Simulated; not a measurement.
Values are calculated unless marked as measured or tabulated.
All-electron atom: Lv in [Rn] 5f14 6d9.75 7s2 7p4 7d0.25 (fractional occupations, a model configuration).

Code: a radial shooting solver on a logarithmic mesh with Libxc functionals. Model: scalar-relativistic Kohn-Sham, PBE, spin-polarised, spherical densities, point nucleus; open shells are filled with parallel spins first (spin-orbit coupling, left out, can overturn this in heavy ions).

Energy parts (eV):
| part | energy |
|---|---|
| total | -1412454.76 |
| kinetic | 1997162.45 |
| electron-nucleus | -3882487.62 |
| Hartree | 492866.25 |
| exchange-correlation | -19995.83 |

Orbitals (lengths in bohr, moments of r in powers of bohr):
1s up: occ. 1; eigenvalue (eV) -214648.0; <1/r> 215.9
1s down: occ. 1; eigenvalue (eV) -214648.0; <1/r> 215.9
2s up: occ. 1; eigenvalue (eV) -44572.12; <1/r> 50.55
2s down: occ. 1; eigenvalue (eV) -44572.09; <1/r> 50.55
2p up: occ. 3; eigenvalue (eV) -32103.99; <1/r> 32.96
2p down: occ. 3; eigenvalue (eV) -32103.96; <1/r> 32.96
3s up: occ. 1; eigenvalue (eV) -12047.31; <1/r> 17.59
3s down: occ. 1; eigenvalue (eV) -12047.29; <1/r> 17.59
3p up: occ. 3; eigenvalue (eV) -8748.847; <1/r> 12.92
3p down: occ. 3; eigenvalue (eV) -8748.829; <1/r> 12.92
3d up: occ. 5; eigenvalue (eV) -6984.459; <1/r> 11.53
3d down: occ. 5; eigenvalue (eV) -6984.439; <1/r> 11.53
4s up: occ. 1; eigenvalue (eV) -3514.258; <1/r> 7.603
4s down: occ. 1; eigenvalue (eV) -3514.230; <1/r> 7.603
4p up: occ. 3; eigenvalue (eV) -2453.358; <1/r> 5.902
4p down: occ. 3; eigenvalue (eV) -2453.332; <1/r> 5.902
4d up: occ. 5; eigenvalue (eV) -1783.327; <1/r> 5.254
4d down: occ. 5; eigenvalue (eV) -1783.299; <1/r> 5.254
4f up: occ. 7; eigenvalue (eV) -1180.416; <1/r> 4.880
4f down: occ. 7; eigenvalue (eV) -1180.389; <1/r> 4.880
5s up: occ. 1; eigenvalue (eV) -954.6661; <1/r> 3.598
5s down: occ. 1; eigenvalue (eV) -954.6096; <1/r> 3.598
5p up: occ. 3; eigenvalue (eV) -599.6759; <1/r> 2.843
5p down: occ. 3; eigenvalue (eV) -599.6260; <1/r> 2.843
5d up: occ. 5; eigenvalue (eV) -352.1025; <1/r> 2.434
5d down: occ. 5; eigenvalue (eV) -352.0467; <1/r> 2.434
5f up: occ. 7; eigenvalue (eV) -128.0929; <1/r> 2.019
5f down: occ. 7; eigenvalue (eV) -128.0120; <1/r> 2.020
6s up: occ. 1; eigenvalue (eV) -196.9569; <1/r> 1.671
6s down: occ. 1; eigenvalue (eV) -196.8044; <1/r> 1.671
6p up: occ. 3; eigenvalue (eV) -96.6829; <1/r> 1.263
6p down: occ. 3; eigenvalue (eV) -96.4741; <1/r> 1.264
6d up: occ. 5; eigenvalue (eV) -28.6502; <1/r> 0.9232
6d down: occ. 4.75; eigenvalue (eV) -28.2478; <1/r> 0.9281
7s up: occ. 1; eigenvalue (eV) -24.2552; <1/r> 0.6705
7s down: occ. 1; eigenvalue (eV) -23.4032; <1/r> 0.6774
7p up: occ. 3; eigenvalue (eV) -7.0533; <1/r> 0.4275
7p down: occ. 1; eigenvalue (eV) -5.8797; <1/r> 0.4236
7d up: occ. 0.25; eigenvalue (eV) -0.3011; <1/r> 0.07434

The highest occupied level is 7d up at -0.301 eV. Summed over all electrons, <r^2> = 176.8 bohr^2, which gives a Langevin (diamagnetic) susceptibility term of -140 x 10^-6 cm^3/mol. Spin moment in Bohr magnetons: 2.5.

Empty levels of this run are not shown, since the potential may be unsettled where no density lies.

Time and hardware: the run behind this took 1.5 s of wall time on one thread (processor not recorded).
